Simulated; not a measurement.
Q: The berkelium ion Bk0.5+, configuration [Rn] 5f7 6d1.5 7s2 (fractional occupations, a model configuration). Method: scalar-relativistic Kohn-Sham, LDA (Slater exchange, Perdew-Wang correlation), spin-unpolarised, spherical densities, finite nucleus; Fermi nuclear charge, rms radius 5.82 fm (estimated from 0.836 A^(1/3) + 0.57 fm); computed with a radial shooting solver on a logarithmic mesh with Libxc functionals. Some entries of the table are withheld. Estimate them.

orbital  occ.  eigenvalue (Ry)  r(max) (bohr)
1s          2        -9700.090       0.007367
2s          2        -1852.489        0.04447
2p          6        -1510.435        0.03858
3s          2        -476.3971         0.1263
3p          6        -382.6014         0.1304
3d         10        -307.4507         0.1068
4s          2        -125.7620         0.2804
4p          6              (1)         0.3023
4d         10        -66.60016         0.3048
4f         14        -37.14183         0.2616
5s          2              (2)         0.5738
5p          6              (3)         0.6402
5d         10         -9.94832         0.7162
6s          2         -4.80684          1.198
6p          6         -2.42863          1.437
5f          7         -1.14365         0.8827
7s          2         -0.60556          2.994
6d        1.5         -0.46749          2.073

A: 
(1) 4p eigenvalue (Ry): -95.17162
(2) 5s eigenvalue (Ry): -29.36292
(3) 5p eigenvalue (Ry): -19.60508

The run behind this took 0.15 s of wall time on one thread (processor not recorded).
